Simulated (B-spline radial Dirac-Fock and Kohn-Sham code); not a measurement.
**Form factor and incoherent scattering function of Sg**

System: the Sg atom, [Rn] 5f14 6d5 7s1 (an excited configuration).

The run's input, task.json:

```json
{"items": [{
  "Z": 106,
  "q": 0,
  "cfg": [[1, 0, 2], [2, 0, 2], [2, 1, 6], [3, 0, 2], [3, 1, 6], [3, 2, 10], [4, 0, 2], [4, 1, 6], [4, 2, 10], [4, 3, 14], [5, 0, 2], [5, 1, 6], [5, 2, 10], [5, 3, 14], [6, 0, 2], [6, 1, 6], [6, 2, 5], [7, 0, 1]],
  "A": 269,
  "rrms": 5.9666,
  "do": ["scatter"],
  "s": [0.0, 0.05, 0.1, 0.15, 0.2, 0.25, 0.3, 0.35, 0.4, 0.45, 0.5, 0.6, 0.7, 0.8, 0.9, 1.0, 1.1, 1.2, 1.4, 1.6, 1.8, 2.0, 2.5, 3.0, 3.5, 4.0, 5.0, 6.0],
  "pz": [0, 0.1, 0.2, 0.3, 0.4, 0.5, 0.6, 0.8, 1.0, 1.2, 1.4, 1.6, 1.8, 2.0, 2.5, 3.0, 4.0, 5.0, 7.0, 10.0, 15.0, 20.0, 30.0, 40.0, 60.0, 100.0],
  "hv_scatter": [1000, 2000, 8047.8, 17479.3, 20000, 100000, 200000, 1000000]
}]}
```

Command: `python xray_run.py task.json out`

The computed values come from a radial B-spline solver: configuration-average Dirac-Fock orbitals. f₀ is the Fourier transform of the spherical electron density, S the Waller-Hartree incoherent function, and s = sin θ/λ. The electron scattering factor follows from the Mott-Bethe formula f_e = 0.023934 Å⁻¹·(Z − f₀)/s².

| s (Å⁻¹) | f₀ | S | f_e (Å) |
| --- | --- | --- | --- |
| 0 | 106.000 | 0.000 | – |
| 0.05 | 104.505 | 1.875 | 14.309 |
| 0.1 | 100.740 | 5.562 | 12.590 |
| 0.15 | 95.961 | 9.120 | 10.678 |
| 0.2 | 90.945 | 12.441 | 9.008 |
| 0.25 | 85.989 | 15.597 | 7.663 |
| 0.3 | 81.208 | 18.545 | 6.593 |
| 0.35 | 76.669 | 21.297 | 5.731 |
| 0.4 | 72.416 | 23.900 | 5.024 |
| 0.45 | 68.476 | 26.376 | 4.435 |
| 0.5 | 64.853 | 28.728 | 3.939 |
| 0.6 | 58.512 | 33.075 | 3.157 |
| 0.7 | 53.229 | 37.045 | 2.578 |
| 0.8 | 48.806 | 40.729 | 2.139 |
| 0.9 | 45.069 | 44.146 | 1.800 |
| 1 | 41.872 | 47.309 | 1.535 |
| 1.1 | 39.098 | 50.255 | 1.323 |
| 1.2 | 36.647 | 53.019 | 1.153 |
| 1.4 | 32.419 | 58.020 | 0.899 |
| 1.6 | 28.774 | 62.226 | 0.722 |
| 1.8 | 25.539 | 65.659 | 0.594 |
| 2 | 22.693 | 68.513 | 0.498 |
| 2.5 | 17.409 | 74.351 | 0.339 |
| 3 | 14.398 | 79.280 | 0.244 |
| 3.5 | 12.598 | 83.443 | 0.182 |
| 4 | 11.168 | 86.775 | 0.142 |
| 5 | 8.557 | 91.431 | 0.093 |
| 6 | 6.607 | 94.551 | 0.066 |

f₀ starts at the number of electrons, 106, and has fallen to half at s ≈ 0.71 Å⁻¹. The sum of ⟨r²⟩ over the electrons is 85.25 bohr². It fixes the forward electron scattering factor, f_e(0) = (a₀/3)Σ⟨r²⟩ = 15.038 Å.
